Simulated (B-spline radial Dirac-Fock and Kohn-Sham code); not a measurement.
**Am⁴⁺: N7-O45O45 lines in intermediate coupling**

System: americium as Am⁴⁺, [Rn] 5f5.

Input file task.json (cfg lists n, l and occupation; rrms is the nuclear radius in fm):

```json
{"items": [{
  "Z": 95,
  "q": 4,
  "cfg": [[1, 0, 2], [2, 0, 2], [2, 1, 6], [3, 0, 2], [3, 1, 6], [3, 2, 10], [4, 0, 2], [4, 1, 6], [4, 2, 10], [4, 3, 14], [5, 0, 2], [5, 1, 6], [5, 2, 10], [5, 3, 5], [6, 0, 2], [6, 1, 6]],
  "A": 243,
  "rrms": 5.9048,
  "do": ["binding", "quiet", "double"]
}]}
```

Run with: `python xray_run.py task.json out`

Model: relaxed Dirac-Fock hole states (ΔSCF) with Breit and QED corrections and a finite nucleus. Program: an atomic code on a B-spline grid. The two-hole levels come from diagonalising the Coulomb interaction among the jj configurations; intensities are independent-particle Coulomb rates. Kinetic energies are from the vacuum level. No correlation. Open outer shells are spectators and are not coupled to the holes.

```tsv
kinetic energy (eV)	J	leading jj holes (weight)	leading LS term (weight)	intensity (%)
128.4	0	O4O4 (0.97)	¹S0 (0.58)	4.8
134.1	2	O4O4 (0.98)	³F2 (0.55)	2.9
142.0	4	O4O5 (0.98)	¹G4 (0.89)	49.5
142.5	1	O4O5 (1.00)	³P1 (1.00)	0.7
143.5	2	O4O5 (0.98)	³P2 (0.51)	4.4
145.6	3	O4O5 (1.00)	³F3 (1.00)	6.2
149.3	0	O5O5 (0.97)	³P0 (0.58)	3.3
153.4	2	O5O5 (1.00)	¹D2 (0.49)	9.5
155.4	4	O5O5 (0.98)	³F4 (0.89)	18.7
```

The strongest line, by its leading LS label ¹G4, lies at 142.0 eV. The mean weight of the leading component is 0.99 in jj and 0.72 in LS coupling, so jj labels describe these levels better.

Values without a named source are computed, but for edge energies of neutral atoms, which are taken from tables.
